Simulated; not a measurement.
The numbers below are computed, except where a source is named.
Trend from Sc+ to Lr+: ionisation energy by Delta-SCF between NIST ground configurations, and size. Code: a radial shooting solver on a logarithmic mesh with Libxc functionals. Model: Dirac Kohn-Sham, PBEsol, spin-unpolarised, spherical densities, point nucleus; open shells fill j = l - 1/2 first.

| species | configuration | IE (eV) | NIST (eV) | kind | -e(HOMO) (eV) | r at 0.001 e/bohr^3 (bohr) |
|---|---|---|---|---|---|---|
| Sc+ | [Ar] 3d1 4s1 | 12.649 | 12.800 | exp. | 9.719 (4s1/2) | 4.27 |
| Lu+ | [Xe] 4f14 6s2 | 14.290 | 14.13 | semi-emp. | 11.083 (6s1/2) | 4.62 |
| Lr+ | [Rn] 5f14 7s2 | 14.847 | 14.54 | theory | 11.522 (7s1/2) | 4.55 |

Reference values: NIST Atomic Spectra Database (exp. = measured, semi-emp. = semi-empirical, theory = theoretical value adopted there). Spin polarisation and multiplet splitting are left out, so open shells lie too high by an amount that depends on their filling.

Beside tabulated values, note that spin-unpolarised runs miss the spin-polarisation part of the exchange energy of open shells.

Timing: 6 timed runs behind this needed 0.09 to 0.25 s of wall time each (median 0.21 s), on one thread (processor not recorded).
